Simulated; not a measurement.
Ideal-gas functions of `[CH3][SnH][OH]` radical at 298.15 K and 1 bar, from a frequency run at PBE0-D4/def2-TZVP.

Molar mass 151.76 g/mol, point group C1 (symmetry number 1), electronic degeneracy 2, moments of inertia 48.432, 96.195, 136.159 u Å². Harmonic wavenumbers (cm⁻¹, unscaled): 78, 143, 224, 449, 496, 526, 598, 720, 761, 823, 1185, 1438, 1448, 1829, 3060, 3161, 3172, 3892.

Use S(trans) = R[1.5 ln M + 2.5 ln T − 1.1517]; rotational temperatures θ = 24.2544 K / I; S(rot) = R[ln(√π/σ · √(T³/θAθBθC)) + 1.5]; for each mode x = 1.438777 ν̃/T, S = R[x/(eˣ − 1) − ln(1 − e⁻ˣ)] and H = RT x/(eˣ − 1); 1 cm⁻¹ = 0.0119627 kJ/mol; R = 8.31446 J/(mol·K).

**Question.** By hand: the entropy, in J/(mol·K).

**Answer.** Translation 171.5. Rotation: θ = 0.5008, 0.2521, 0.1781 K, giving 104.1. Vibration, mode by mode: 16.49, 11.56, 8.06, 3.34, 2.80, 2.49, 1.90, 1.19, 1.01, 0.79, 0.18, 0.06, 0.06, 0.01, 0.00, 0.00, 0.00, 0.00, in all 49.9. Electronic 5.8. Sum 331.3 J/(mol·K).

**Question.** By hand: H − E and G − E in kJ/mol, counted from the electronic energy.

**Answer.** Zero-point energy ½ × 24003 × 0.0119627 = 143.6; thermal vibration 8.2; translation, rotation and pV give 4 RT = 9.9. H − E = 161.7 kJ/mol, and G − E = 161.7 − 298.15 × 331.3/1000 = 62.9 kJ/mol.

Vibration gives 15 % of the entropy, 28.0 J/(mol·K) of it from the modes under 150 cm⁻¹: soft modes count most, and the harmonic formula is weakest for them. The sum counts one conformer and one mirror image; others add a mixing term.

Wall times of runs on this molecule (8 atoms): PBE0-D4/def2-TZVP relaxation, 17 s; PBE0-D4/def2-TZVP vibrational analysis, 60 s. They ran on 4 threads of Arm Neoverse V2. The hosts were shared with other jobs. The program was a development build.
